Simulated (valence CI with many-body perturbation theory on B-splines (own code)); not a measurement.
Bh66+: key properties

Level of theory: configuration interaction combined with many-body perturbation theory (CI+MBPT): five valence electrons over a frozen Dirac-Fock core [Kr], a basis of 7 s, 7 p, 8 d, 6 f, 4 g, 1 h functions for each j, with the one-electron correlation potential Σ1 (screened to all orders), the two-electron term Σ2, the three-electron term Σ3, Breit, model QED; selected single and double excitations, second order for the rest (own B-spline code, finite nucleus).

No measured spectrum was set against this ion. As an estimate, large intervals hold to a few tenths of a per cent, small ones and those within an open d or f shell to about a per cent. The list stops below the first excitations out of the core. Only levels of the ground parity were solved; by the run's estimate the other parity begins above the list, which can be wrong where configurations are misplaced.

Levels are named by their leading jj configuration (3d3/2^4 stands for four electrons in 3d with j = 3/2), which in mixed levels can hold well under half, so a name can repeat and another be missing.

Rates and lifetimes use the calculated energies. Strong lines usually hold to 10 to 20 %, long lifetimes can be off by a factor of two.

(1) What is the ground level?

(2) How well does LS coupling describe the low levels?

(3) What is the ionisation energy?

Results:

(1) (4d3/2^4 4d5/2) J=5/2, composition 28 % 4d⁵ ²D + 21 % 4d⁵ ⁴P + 21 % 4d⁵ ²F, g = 1.215.

(2) Among the lowest 10 levels the leading LS term, summed over configurations, holds 40 % on average. For single configurations the figures are 40 % in LS and 99 % in jj coupling. Terms mix most in the J = 5/2 level at 932780 cm⁻¹, where the leading one holds 28 %.

(3) 4665.9 eV; NIST lists 4660 ± 40 eV (theoretical).

The calculation behind this took 2.6 min of wall time on one thread of Arm Neoverse V1. The host was shared with other jobs.
